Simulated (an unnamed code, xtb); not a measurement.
One start relaxed at several levels (xtb for GFN2-xTB, else the unnamed code in def2-TZVP with def2 ECPs; the unnamed code runs unrestricted): HfCl3 (intended: SMILES [Cl][Hf]([Cl])[Cl]), positions of Hf1 and Cl3 exchanged.

```xyz
4

Hf     1.4873     0.3959     1.6001
Cl     0.0769     1.1040    -1.9140
Cl    -0.0315     0.0526     0.0269
Cl    -1.5327    -1.5524     0.2870
```
Charge 0, spin multiplicity 2.

"Same bonds" means those of the intended structure, with Hf back at the centre. Bonds are judged by distance (1.2 times the sum of covalent radii, 1.32 for bridging hydrogen, 1.5 where pieces are held stiffly; atoms across a flat four-ring of two O, N, S or halogen bridges, and doubly bridged s-block atoms, are not joined).

The multiplicity alone is fixed; the levels may sit in different spatial states.

```json
[
 {"level": "GFN2-xTB", "first stationary point": "minimum", "lowering from it (kcal/mol)": "0.0", "final structure": "same bonds", "point group": "C3v", "Cl–Hf bonds (Å)": "2.213", "lowest mode (cm⁻¹)": "22", "rough cost (core-s, shared machine)": "-"},
 {"level": "PBE", "first stationary point": "minimum", "lowering from it (kcal/mol)": "0.0", "final structure": "same bonds", "point group": "D3h", "Cl–Hf bonds (Å)": "2.333 to 2.334", "lowest mode (cm⁻¹)": "51", "rough cost (core-s, shared machine)": "300"},
 {"level": "PBE0", "first stationary point": "minimum", "lowering from it (kcal/mol)": "0.0", "final structure": "same bonds", "point group": "D3h", "Cl–Hf bonds (Å)": "2.325", "lowest mode (cm⁻¹)": "54", "rough cost (core-s, shared machine)": "800"}
]
```

Spin–orbit coupling is left out, which matters for heavy atoms. The multiplicity was held at 2; other spin states were not compared, and one may lie lower.
GFN2-xTB: This xTB method has no spin polarisation; the multiplicity only sets the occupations.
PBE, PBE0: At the end point <S²> = 0.75.
